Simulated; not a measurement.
The numbers below are computed, except where a source is named.
Species: neutral polonium. Configuration: [Hg] 6p4.

Level of theory: scalar-relativistic Kohn-Sham, HCTH/407, spin-polarised, spherical densities, point nucleus; open shells are filled with parallel spins first (spin-orbit coupling, left out, can overturn this in heavy ions) (a radial shooting solver on a logarithmic mesh with Libxc functionals).

Energy parts (eV):
| part | energy |
|---|---|
| total | -604229.15 |
| kinetic | 688051.71 |
| electron-nucleus | -1512355.52 |
| Hartree | 231382.25 |
| exchange-correlation | -11307.59 |

Orbitals (lengths in bohr, moments of r in powers of bohr; <r^-3> diverges for s and p1/2; r(max) is where P^2 peaks):
\begin{tabular}{lrrrrrr}
orbital & occ. & eigenvalue (eV) & <r^-3> & r(max) & <1/r> & <r> \\ \hline
1s up & 1 & -93267.42 & - & 0.009474 & 105.3 & 0.01553 \\
1s down & 1 & -93267.39 & - & 0.009474 & 105.3 & 0.01553 \\
2s up & 1 & -16846.31 & - & 0.05524 & 24.76 & 0.06536 \\
2s down & 1 & -16846.29 & - & 0.05524 & 24.76 & 0.06536 \\
2p up & 3 & -14371.76 & 32580 & 0.04622 & 21.54 & 0.05967 \\
2p down & 3 & -14371.73 & 32580 & 0.04622 & 21.54 & 0.05967 \\
3s up & 1 & -4091.690 & - & 0.1558 & 9.170 & 0.1687 \\
3s down & 1 & -4091.670 & - & 0.1558 & 9.170 & 0.1687 \\
3p up & 3 & -3387.243 & 7635 & 0.1565 & 8.243 & 0.1710 \\
3p down & 3 & -3387.220 & 7635 & 0.1565 & 8.243 & 0.1710 \\
3d up & 5 & -2691.993 & 913.1 & 0.1274 & 7.724 & 0.1550 \\
3d down & 5 & -2691.973 & 913.1 & 0.1274 & 7.724 & 0.1550 \\
4s up & 1 & -952.9264 & - & 0.3494 & 3.964 & 0.3698 \\
4s down & 1 & -952.8969 & - & 0.3494 & 3.964 & 0.3698 \\
4p up & 3 & -722.0246 & 1907 & 0.3695 & 3.549 & 0.3951 \\
4p down & 3 & -721.9917 & 1907 & 0.3695 & 3.549 & 0.3951 \\
4d up & 5 & -461.8923 & 203.2 & 0.3745 & 3.198 & 0.4137 \\
4d down & 5 & -461.8538 & 203.2 & 0.3745 & 3.198 & 0.4137 \\
4f up & 7 & -175.8875 & 42.41 & 0.3338 & 2.822 & 0.4277 \\
4f down & 7 & -175.8431 & 42.41 & 0.3338 & 2.822 & 0.4277 \\
5s up & 1 & -173.0960 & - & 0.7520 & 1.697 & 0.8078 \\
5s down & 1 & -173.0142 & - & 0.7521 & 1.697 & 0.8080 \\
5p up & 3 & -107.2115 & 377.9 & 0.8381 & 1.458 & 0.9188 \\
5p down & 3 & -107.1514 & 377.8 & 0.8384 & 1.458 & 0.9185 \\
5d up & 5 & -34.0465 & 27.75 & 0.9940 & 1.121 & 1.172 \\
5d down & 5 & -33.8499 & 28.02 & 0.9936 & 1.127 & 1.164 \\
6s up & 1 & -17.6840 & - & 1.791 & 0.6259 & 2.053 \\
6s down & 1 & -16.3339 & - & 1.767 & 0.6361 & 2.032 \\
6p up & 3 & -6.3365 & 33.47 & 2.292 & 0.4582 & 2.767 \\
6p down & 1 & -4.8596 & 31.50 & 2.281 & 0.4405 & 2.938 \\
\end{tabular}

The highest occupied level is 6p down at -4.860 eV. The density falls to 0.001 e/bohr^3 at r = 4.71 bohr.

Run on one thread of a shared host, so times are rough (Intel(R) Xeon(R) Platinum 8488C): 0.36 s of CPU time, 0.39 s wall, 16 iterations on 2728 mesh points.
